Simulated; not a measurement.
Pa4+, configuration [Rn] 5f0.5 6f0.5 (fractional occupations, a model configuration). Calculated with a radial shooting solver on a logarithmic mesh with Libxc functionals: scalar-relativistic Kohn-Sham, LDA (Slater exchange, VWN5 correlation), spin-unpolarised, spherical densities, point nucleus.

Radial electron density D(r) = 4 pi r^2 rho(r):

```
   r/bohr * D(r) (the largest magnitude, 178, reaches the edge; | marks zero)
  0.00089 |     *
 0.001226 |       *
 0.001688 |            *
 0.002324 |                 *
 0.003175 |                       *
 0.004373 |                              *
 0.006022 |                                     *
 0.008293 |                                       *
  0.01142 |                                      *
  0.01573 |                                   *
  0.02166 |                                    *
  0.02983 |                                              *
  0.04108 |                                                      *
  0.05657 |                                                 *
   0.0779 |                                           *
   0.1064 |                                                  *
   0.1466 |                                              *
   0.2018 |                               *
   0.2779 |                                    *
   0.3828 |                            *
   0.5271 |             *
   0.7259 |          *
   0.9997 |     *
    1.377 |  *
    1.896 | *
     2.59 *
    3.567 *
    4.912 *
    6.764 *
    9.315 *
```

D(r) has 4 maxima, at r = 0.00877, 0.0431, 0.120, 0.296 bohr, and minima at 0.0176, 0.0761, 0.212 bohr, inside which lie 1.85, 10.87, 30.03 electrons.

Time and hardware: the calculation behind this needed 0.23 s (wall time) on one thread of Intel Xeon Platinum 8375C. The host was shared with other jobs, which can slow a run.
